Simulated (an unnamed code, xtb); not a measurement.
**CaFGeH2N: which of two structures lies lower**

We compare I, a singlet given by its coordinates, with II, a singlet given by its coordinates. Both are isolated molecules in the gas phase, relaxed with B3LYP/6-31G*.

I (Å):

```xyz
6

Ca   -0.7353    2.5542   -0.2982
F    -2.1693    3.1389    0.9057
Ge    1.4144    1.6799   -2.1431
N     1.2063    1.4512   -0.3497
H     2.7984    0.9473   -2.4594
H     1.9470    0.9344    0.1236
```

Close contacts (Å): Ca1–F2 1.96, Ca1–Ge3 2.96, Ca1–N4 2.23, Ge3–N4 1.82, Ge3–H5 1.60, N4–H6 1.02.

II (Å):

```json
{"atom": "Ca", "x (Å)": "1.3410", "y (Å)": "1.3370", "z (Å)": "1.3372"}
{"atom": "F", "x (Å)": "1.7657", "y (Å)": "-0.6904", "z (Å)": "2.0716"}
{"atom": "Ge", "x (Å)": "0.1047", "y (Å)": "-1.5670", "z (Å)": "1.5043"}
{"atom": "N", "x (Å)": "-0.4439", "y (Å)": "-0.0025", "z (Å)": "0.8315"}
{"atom": "H", "x (Å)": "-1.3662", "y (Å)": "-0.0284", "z (Å)": "0.3960"}
{"atom": "H", "x (Å)": "2.1667", "y (Å)": "3.2139", "z (Å)": "1.2484"}
```

Close contacts (Å): Ca1–F2 2.20, Ca1–Ge3 3.16, Ca1–N4 2.29, F2–Ge3 1.96, Ge3–N4 1.79, Ca1–H6 2.05, N4–H5 1.02.

Question: Which of the two would you expect CCSD(T)/def2-TZVP electronic energies to favour?

Answer: Structure I; the calculation gives E(II) − E(I) = +20.9 kJ/mol.

The same difference at several levels:

```tsv
level	geometry	E(II) − E(I) (kJ/mol)	departure from the last row (kJ/mol)	job, with rough time for the two
B3LYP/6-31G*	B3LYP/6-31G*	+21.7	+0.8	optimisation, 66 s
HF/def2-TZVP	B3LYP/6-31G*	−1.4	−22.3	part of the CCSD(T) run
MP2/def2-TZVP	B3LYP/6-31G*	+24.6	+3.8	part of the CCSD(T) run
CCSD(T)/def2-TZVP	B3LYP/6-31G*	+20.9		single point, 2.5 min
```

HF/def2-TZVP finds them nearly level. The largest departure from CCSD(T)/def2-TZVP is that of HF/def2-TZVP, 22.3 kJ/mol. Levels run at GFN2-xTB geometries aren't shown.

With harmonic frequencies from B3LYP/6-31G* (ideal gas, rigid rotor, one conformer each, 298.15 K, 1 atm): on the last row, ΔE + ΔZPE = +14.0 kJ/mol. A mode under 50 cm⁻¹ makes harmonic enthalpies and free energies unreliable, so none is given.

The correlated steps freeze 16 core orbitals; the filled d shell of Ge is correlated; the last core shell of Ca is correlated, in a basis made for valence electrons. Programs: unnamed code; the last row on 2 threads of Arm Neoverse V1 on a shared host.
